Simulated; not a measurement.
The uranium ion U13+, configuration [Xe] 4f14 5d10 6s1. All-electron calculation, Dirac Kohn-Sham, PBE, spin-unpolarised, spherical densities, point nucleus. Program: a radial shooting solver on a logarithmic mesh with Libxc functionals.

Radial electron density D(r) = 4 pi r^2 rho(r):

| r (bohr) | D(r) (e/bohr) |
|---|---|
| 0.002236 | 60.99 |
| 0.002982 | 81.37 |
| 0.003946 | 103.1 |
| 0.005221 | 123.7 |
| 0.006908 | 138.3 |
| 0.009213 | 142.6 |
| 0.01219 | 135.9 |
| 0.01613 | 126.2 |
| 0.02151 | 128.8 |
| 0.02846 | 151.0 |
| 0.03766 | 175.2 |
| 0.04983 | 171.8 |
| 0.06646 | 147.2 |
| 0.08794 | 151.7 |
| 0.1164 | 172.7 |
| 0.154 | 142.9 |
| 0.2053 | 105.9 |
| 0.2717 | 122.2 |
| 0.3595 | 104.8 |
| 0.4756 | 54.97 |
| 0.6344 | 38.71 |
| 0.8394 | 28.91 |
| 1.111 | 11.98 |
| 1.481 | 2.584 |
| 1.96 | 0.3006 |
| 2.593 | 0.01211 |

D(r) has 4 maxima, at r = 0.00878, 0.0421, 0.117, 0.292 bohr, and minima at 0.0180, 0.0743, 0.209 bohr, inside which lie 2.07, 10.92, 30.14 electrons.

Time and hardware: the run behind this took 0.17 s on one thread (processor not recorded).
